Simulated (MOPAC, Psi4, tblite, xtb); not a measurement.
Dimer C2H6 ··· Br2 (SMILES CC and BrBr) at R = 5.40 Å between the centres of mass, closest contact 3.31 Å (a random orientation, not optimised). Geometry in Å and degrees:

```
C
H 1 1.0918
H 1 1.0918 2 107.56
H 1 1.0918 2 107.56 3 -115.61
C 1 1.5263 2 111.32 3 122.20
H 5 1.0918 1 111.32 2 179.98
H 5 1.0918 6 107.56 1 122.20
H 5 1.0918 6 107.56 7 115.61
Br 2 3.3059 1 169.86 3 26.26
Br 9 2.3158 2 121.37 1 -100.05
```

Computed with: GFN2-xTB (tblite); SAPT0/jun-cc-pVDZ, frozen core (Psi4); BLYP/def2-TZVP, counterpoise-corrected (Psi4); BLYP-D3(BJ)/def2-TZVP, counterpoise-corrected (Psi4); PBE/def2-TZVP, counterpoise-corrected (Psi4); PBE-D3(BJ)/def2-TZVP, counterpoise-corrected (Psi4); HF/aug-cc-pVDZ, counterpoise-corrected (Psi4); MP2/aug-cc-pVDZ = DF-MP2/aug-cc-pVDZ, frozen core, counterpoise-corrected (Psi4); SCS-MP2/aug-cc-pVDZ = DF-SCS-MP2/aug-cc-pVDZ, frozen core, counterpoise-corrected run with Psi4; AM1, restricted, heats of formation (MOPAC); PM7, restricted, heats of formation (MOPAC); GFN1-xTB (xtb).

**Question.** What interaction energy does each level give?

**Answer.** 
| method | E_int / kJ/mol |
|---|---|
| PBE-D3(BJ)/def2-TZVP | -2.94 |
| GFN2-xTB | -2.62 |
| PM7 | -2.36 |
| BLYP-D3(BJ)/def2-TZVP | -2.32 |
| GFN1-xTB | -2.04 |
| MP2/aug-cc-pVDZ | -1.82 |
| SCS-MP2/aug-cc-pVDZ | -1.08 |
| SAPT0/jun-cc-pVDZ | -1.01 |
| PBE/def2-TZVP | -0.93 |
| AM1 | 0.06 |
| BLYP/def2-TZVP | 1.27 |
| HF/aug-cc-pVDZ | 1.32 |
